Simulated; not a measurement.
Values are calculated unless marked as measured or tabulated.
Correlation energies from several functionals, in hartree. Species: Yb2+ [Xe] 4f14; Bi65+ [Ar]. Code: a radial shooting solver on a logarithmic mesh with Libxc functionals. Model: non-relativistic Kohn-Sham, PBE, spin-polarised, spherical densities, point nucleus. Every spin shell is full or empty, so the densities are truly spherical. Functionals are evaluated on that one density, not self-consistently.

functional     Yb2+     Bi65+
PW92        -7.0468   -2.4146
Chachiyo    -6.9664   -2.4024
PBE         -4.0950  -0.90652
PBEsol      -4.5943   -1.0695
LYP         -3.6918  -0.95813
P86         -4.6063   -1.5058
OP (B88)    -3.6192  -0.96889
SCAN        -4.1500  -0.91523
r2SCAN      -4.1668  -0.92325
B95         -5.0830   -1.4764
Tao-Mo      -3.9984  -0.85752

Timing: of two timed runs behind this, the shorter needed 0.17 s of wall time and the longer 0.42 s, on one thread (processor not recorded).
